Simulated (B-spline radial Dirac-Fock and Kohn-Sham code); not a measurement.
**Radiative decay of the L1 hole in Es²⁺**

System: Es²⁺, configuration [Rn] 5f11.

Level of theory: one-electron (LDA, Dirac) transition rates at Dirac-Fock energies; a B-spline atomic structure program.

| line | multipole | energy (eV) | rate (s⁻¹) | share (%) |
| --- | --- | --- | --- | --- |
| L1-L3 | E1 | 6409.4 | 4.53e+14 | 8.30 |
| Lβ4 (L1-M2) | E1 | 20225.6 | 1.97e+15 | 36.1 |
| Lβ3 (L1-M3) | E1 | 21522.9 | 1.39e+15 | 25.5 |
| L1-M4 | E2 | 22173.2 | 1.07e+14 | 1.95 |
| L1-M5 | E2 | 22421.5 | 1.58e+14 | 2.89 |
| Lγ2 (L1-N2) | E1 | 25098.8 | 5.43e+14 | 9.95 |
| Lγ3 (L1-N3) | E1 | 25452.2 | 4.60e+14 | 8.43 |
| L1-N4 | E2 | 25759.1 | 1.90e+13 | 0.348 |
| L1-N5 | E2 | 25822.2 | 3.07e+13 | 0.563 |
| L1-O2 | E1 | 26434.8 | 1.43e+14 | 2.62 |
| Lγ4 (L1-O3) | E1 | 26523.7 | 1.24e+14 | 2.27 |
| L1-O4 | E2 | 26644.8 | 3.82e+12 | 0.0700 |
| L1-O5 | E2 | 26658.2 | 6.24e+12 | 0.114 |
| L1-P2 | E1 | 26756.9 | 2.45e+13 | 0.450 |
| L1-P3 | E1 | 26771.5 | 1.89e+13 | 0.346 |

The listed lines hold 100.0 % of the radiative rate. The radiative width is 3.59 eV in the length form and 3.63 eV in the velocity form; the two differ because the transition energies are not eigenvalue differences of the potential that gave the orbitals.

Values without a named source are computed, but for edge energies of neutral atoms, which are taken from tables.
